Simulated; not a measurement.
Born–Oppenheimer molecular dynamics of CH2BSSi (6 atoms, charge 0, multiplicity 2). It starts at the highest image of a converged band. Of that band: The profile has 2 maxima (images 3, 5) with wells between them (image 4): this band takes more than one step, which may be the mechanism or a detour left from its start path. Neighbouring images differ by up to 1.4 eV, so the band resolves the path poorly. A vibrational analysis at the climbing image gives one clearly imaginary mode, 1091i cm⁻¹: a first-order saddle point.

Level of theory: UKS LDA/def2-SVP.

| Item | Value |
| --- | --- |
| ensemble | NVE (velocity Verlet) |
| time step | 0.5 fs |
| steps asked | 200 |
| starting velocities drawn for | 100 K |
| seed | 7602 |

Frames 0.5 fs apart, positions in Å, forces in eV/Å.

Velocities at 5.0 fs (Å/ps):

```
Si 1.28 0.48 -0.23
C -3.36 -0.66 4.11
B -2.46 -0.42 -4.89
S 1.01 -0.13 0.47
H 1.22 3.22 -5.54
H -2.43 0.07 0.30
```

```xyz
6
Properties=species:S:1:pos:R:3:forces:R:3 time_fs=5.0 energy_less_start_eV=0.010 T=81
Si 0.303 1.599 -0.070 0.05 -0.44 0.05
C -0.083 -0.089 -0.236 0.11 0.28 -0.14
B 0.033 -1.527 -0.374 -0.01 0.25 0.25
S 0.123 -3.155 -0.448 0.00 -0.18 -0.08
H -0.932 2.478 -0.096 -0.11 0.07 0.04
H 0.548 0.692 1.202 -0.04 0.02 -0.11
6
Properties=species:S:1:pos:R:3:forces:R:3 time_fs=5.5 energy_less_start_eV=0.011 T=79
Si 0.304 1.599 -0.070 0.03 -0.45 0.04
C -0.085 -0.089 -0.234 0.12 0.30 -0.16
B 0.031 -1.527 -0.376 -0.02 0.27 0.27
S 0.124 -3.155 -0.448 0.00 -0.19 -0.08
H -0.931 2.480 -0.099 -0.10 0.06 0.04
H 0.547 0.693 1.202 -0.04 0.01 -0.10
6
Properties=species:S:1:pos:R:3:forces:R:3 time_fs=6.0 energy_less_start_eV=0.012 T=76
Si 0.304 1.599 -0.070 0.01 -0.45 0.03
C -0.087 -0.090 -0.232 0.13 0.31 -0.17
B 0.030 -1.527 -0.379 -0.02 0.27 0.29
S 0.124 -3.155 -0.447 0.00 -0.19 -0.09
H -0.931 2.482 -0.102 -0.09 0.05 0.04
H 0.545 0.693 1.202 -0.04 0.00 -0.10
6
Properties=species:S:1:pos:R:3:forces:R:3 time_fs=6.5 energy_less_start_eV=0.013 T=74
Si 0.305 1.600 -0.070 -0.02 -0.45 0.02
C -0.088 -0.090 -0.230 0.14 0.32 -0.19
B 0.029 -1.527 -0.381 -0.02 0.28 0.31
S 0.125 -3.155 -0.447 0.00 -0.19 -0.10
H -0.931 2.484 -0.104 -0.07 0.04 0.04
H 0.544 0.693 1.202 -0.04 -0.01 -0.09
6
Properties=species:S:1:pos:R:3:forces:R:3 time_fs=7.0 energy_less_start_eV=0.015 T=71
Si 0.306 1.600 -0.070 -0.05 -0.44 0.00
C -0.090 -0.090 -0.228 0.15 0.33 -0.20
B 0.028 -1.527 -0.383 -0.02 0.28 0.33
S 0.125 -3.155 -0.447 0.00 -0.18 -0.10
H -0.931 2.486 -0.106 -0.05 0.02 0.05
H 0.542 0.693 1.201 -0.04 -0.02 -0.07
6
Properties=species:S:1:pos:R:3:forces:R:3 time_fs=7.5 energy_less_start_eV=0.016 T=69
Si 0.306 1.600 -0.070 -0.08 -0.42 -0.02
C -0.091 -0.090 -0.227 0.15 0.34 -0.22
B 0.026 -1.527 -0.385 -0.02 0.28 0.35
S 0.126 -3.156 -0.447 0.00 -0.17 -0.11
H -0.931 2.488 -0.109 -0.02 0.01 0.05
H 0.541 0.693 1.200 -0.04 -0.04 -0.06
6
Properties=species:S:1:pos:R:3:forces:R:3 time_fs=8.0 energy_less_start_eV=0.018 T=66
Si 0.307 1.600 -0.071 -0.10 -0.40 -0.03
C -0.093 -0.090 -0.225 0.16 0.35 -0.23
B 0.025 -1.527 -0.387 -0.01 0.28 0.37
S 0.126 -3.156 -0.446 0.00 -0.16 -0.11
H -0.931 2.490 -0.111 0.00 -0.01 0.05
H 0.539 0.693 1.199 -0.04 -0.05 -0.05
6
Properties=species:S:1:pos:R:3:forces:R:3 time_fs=8.5 energy_less_start_eV=0.019 T=63
Si 0.307 1.600 -0.071 -0.13 -0.38 -0.05
C -0.095 -0.090 -0.223 0.17 0.35 -0.24
B 0.024 -1.527 -0.389 -0.01 0.27 0.39
S 0.127 -3.156 -0.446 0.00 -0.15 -0.12
H -0.932 2.493 -0.113 0.02 -0.03 0.06
H 0.537 0.693 1.198 -0.04 -0.07 -0.04
6
Properties=species:S:1:pos:R:3:forces:R:3 time_fs=9.0 energy_less_start_eV=0.020 T=61
Si 0.308 1.600 -0.071 -0.16 -0.35 -0.07
C -0.096 -0.090 -0.221 0.17 0.35 -0.26
B 0.022 -1.527 -0.391 -0.01 0.26 0.41
S 0.127 -3.156 -0.446 0.00 -0.13 -0.12
H -0.932 2.495 -0.115 0.04 -0.04 0.06
H 0.535 0.692 1.197 -0.04 -0.09 -0.02
6
Properties=species:S:1:pos:R:3:forces:R:3 time_fs=9.5 energy_less_start_eV=0.022 T=58
Si 0.309 1.600 -0.071 -0.18 -0.32 -0.09
C -0.097 -0.089 -0.219 0.18 0.35 -0.27
B 0.021 -1.526 -0.393 -0.01 0.24 0.43
S 0.128 -3.156 -0.446 -0.01 -0.10 -0.13
H -0.932 2.497 -0.117 0.06 -0.06 0.06
H 0.533 0.692 1.196 -0.04 -0.11 -0.01
6
Properties=species:S:1:pos:R:3:forces:R:3 time_fs=10.0 energy_less_start_eV=0.023 T=55
Si 0.309 1.600 -0.071 -0.20 -0.29 -0.11
C -0.099 -0.089 -0.218 0.18 0.34 -0.28
B 0.020 -1.526 -0.395 -0.01 0.23 0.45
S 0.128 -3.156 -0.446 -0.01 -0.08 -0.13
H -0.932 2.498 -0.118 0.08 -0.07 0.06
H 0.531 0.691 1.194 -0.04 -0.13 0.00
6
Properties=species:S:1:pos:R:3:forces:R:3 time_fs=10.5 energy_less_start_eV=0.024 T=53
Si 0.310 1.599 -0.071 -0.22 -0.26 -0.12
C -0.100 -0.089 -0.216 0.18 0.34 -0.28
B 0.019 -1.526 -0.396 -0.01 0.21 0.46
S 0.129 -3.157 -0.446 -0.01 -0.05 -0.13
H -0.932 2.500 -0.120 0.09 -0.08 0.07
H 0.529 0.690 1.193 -0.04 -0.15 0.01
```

Of the whole run (100 fs, mean temperature of the second half 1672 K): The conserved energy stayed within 0.93 meV per atom of its start (net change -0.28 meV per atom), so the integration is sound. The kinetic energy rose, since the run started high on the potential surface and went downhill. A run of 0.1 ps of so small a system gives no equilibrium averages.

Run time: 110 s on 2 threads of Intel(R) Xeon(R) Platinum 8488C (Sapphire Rapids) (shared host), peak memory 0.16 GiB.
